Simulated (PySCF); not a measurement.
Someone meant to run CASSCF(7,9)/cc-pVDZ in PySCF on CH4Si, charge -1, doublet, geometry from GFN2-xTB (a state made from the parent by changing its charge; the spin is typed, not shown lowest) (a gas-phase anion, which may not be bound at this level).

Input for PySCF:
```python
from pyscf import gto, scf, mcscf
import numpy

mol = gto.Mole()
mol.atom = '''
    C    -1.159299   -0.053261    0.364355
    Si    0.557141    0.023935   -0.214422
    H    -1.793332    0.790473    0.048519
    H    -1.687932   -0.989355    0.123706
    H     1.388186   -1.084375    0.371460
    H     1.248897    1.267727    0.272097
'''
mol.basis = 'cc-pvdz'
mol.charge = -1
mol.spin = 1
mol.verbose = 3
mol.build()

mf = scf.ROHF(mol)
mf.kernel()
mc = mcscf.CASSCF(mf, 9, 7)
mc.fix_spin_(ss=0.75)
mc.max_cycle_macro = 1
mc.kernel()
occ = numpy.linalg.eigvalsh(mc.fcisolver.make_rdm1(mc.ci, mc.ncas, mc.nelecas))[::-1]
ss = mc.fcisolver.spin_square(mc.ci, mc.ncas, mc.nelecas)[0]
print('natural occupations', occ.round(4), ' <S^2>', round(ss, 4))
```

The log (banner, timings and long lists left out):

```
converged SCF energy = -329.022663882745
CASSCF energy = -329.064896846233
CASCI E = -329.064896846233  E(CI) = -7.53029295316037  S^2 = 0.7500000
natural occupations [1.9901e+00 1.9739e+00 1.9505e+00 1.0046e+00 3.6000e-02 2.1300e-02
 1.8500e-02 4.1000e-03 1.0000e-03]  <S^2> 0.75
```

Q: Why isn't this the intended calculation, and what should change?

A: max_cycle_macro is too small. The CASSCF stops unconverged after one macro iteration, at -329.06490 Eh. The log shown gives no warning ("converged" refers only to the ROHF step), so check `mc.converged`. Mend: leave the default.
```diff
 mc.fix_spin_(ss=0.75)
-mc.max_cycle_macro = 1
 mc.kernel()
```
The mended run converges to -329.09114 Eh.
